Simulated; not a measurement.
Polarisabilities and homonuclear dispersion coefficients (atomic units). Method: scalar-relativistic Kohn-Sham, exchange-only LDA, spin-polarised, spherical densities, finite nucleus; open shells are filled with parallel spins first (spin-orbit coupling, left out, can overturn this in heavy ions); Fermi nuclear charge, rms radius of each element as measured or else 0.836 A^(1/3) + 0.57 fm; computed with a radial shooting solver on a logarithmic mesh with Libxc functionals. Response by self-consistent Sternheimer equations with the Hartree and adiabatic exchange-only LDA kernel, the relativistic mass of each level held fixed and spin-orbit coupling left out. For heavy and open-shell atoms this level of theory can miss by tens of per cent. "Uncoupled" leaves out the induced potential. Quadrupole and octupole values are given only where no p, d or f shell is open.

| species | configuration | alpha1 (bohr^3) | alpha1, uncoupled | alpha2 (bohr^5) | alpha3 (bohr^7) | C6 | C8 | recommended alpha1 |
|---|---|---|---|---|---|---|---|---|
| Ra+ | [Rn] 7s1 | 104.6 | 141.8 | 2859 | 37270 | 1191 | 123000 | - |
| K | [Ar] 4s1 | 292.5 | 355.1 | 7327 | 274000 | 3930 | 575100 | 289.7 +/- 0.3 |
| Mn | [Ar] 3d5 4s2 | 80.22 | 139.6 | - | - | 756.1 | - | 68 +/- 9 |

Recommended values: Schwerdtfeger and Nagle, table of static dipole polarisabilities (2023 update), measured or computed.

Cost: 3 timed runs behind this needed 0.5 to 1.9 s of wall time each, on one thread (processor not recorded).
